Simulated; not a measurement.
Reactions of CH₈O₃Si₂, SMILES `O[SiH2]C[SiH](O)O`.

Program: an electronic-structure code. Geometries: PBE0-D4/def2-TZVP. ΔE: electronic, gas phase. CCSD(T)/CBS is the MP2 limit (def2-TZVPP, def2-QZVPP) plus CCSD(T) − MP2 in def2-TZVPP, frozen cores. This one scheme is used for every species, atoms too. DFT in def2-TZVPP. B3LYP here is the variant with VWN-RPA as its local correlation; programs differ in this. Open shells (•) are unrestricted, without spin–orbit coupling. Spin–orbit coupling would lower the free atoms: a little for C, O, Si. Elements past krypton have def2 core potentials. Bonds to Ge, Te are less sure, by a few kJ/mol each and by 10 to 20 or more in all where they break to atoms, as the def2 sets lack core-valence functions. Scalar relativity is left out up to krypton. One conformer a species, not always the lowest.

```csv
reaction,B3LYP-D4 (kJ/mol),HF/CBS(def2) (kJ/mol),CCSD(T)/CBS(def2) (kJ/mol)
`O[SiH2]C[SiH](O)O` + H–F → `O[SiH2]F` + `C[SiH](O)O`,-138,-172,-134
`O[SiH2]C[SiH](O)O` → `OC[SiH2]O` + `O[SiH]`,425,424,440
`O[SiH2]C[SiH](O)O` → `C[SiH2]O` + `O[Si]O`,146,140,156
`O[SiH2]C[SiH](O)O` → C• + 8 H• + 3 O• + 2 Si•,5270,3859,5322
`O[SiH2]C[SiH](O)O` + `S[SiH2]Cl` → `O[SiH](O)S[SiH2]Cl` + `C[SiH2]O`,-51,-56,-51
`O[SiH2]C[SiH](O)O` + H₂ → `O[SiH2]C[SiH2]O` + H₂O,95,85,92
`O[SiH2]C[SiH](O)O` + `[OH][GeH2][OH]` → `O[SiH2][O][GeH2][OH]` + `C[SiH](O)O`,-112,-142,-112
`O[SiH2]C[SiH](O)O` + HCl → `O[SiH2]CCl` + `O[SiH2]O`,94,77,97
`O[SiH2]C[SiH](O)O` → `[CH2][SiH2]O`• + `O[SiH]O`•,399,295,423
`O[SiH2]C[SiH](O)O` + H₂Te → `O[SiH2]C[TeH]` + `O[SiH2]O`,54,51,47
```

Largest T1 diagnostic: 0.016, for `O[SiH]`.

Wall-clock times of runs on species here (2 to 14 atoms): PBE0-D4/def2-TZVPP single point (22 runs), 0.05 to 15 s each on 2 to 4 threads, plus one NVIDIA H100 GPU for 2 of the runs; PBE0-D4/def2-TZVP vibrational analysis (18 runs), 0.15 s to 2.7 min each on 2 to 4 threads, plus one NVIDIA H100 GPU for one of the runs. They ran on various AMD EPYC and Arm Neoverse processors (where recorded). Some hosts and some GPUs were shared, and the program was a development build.
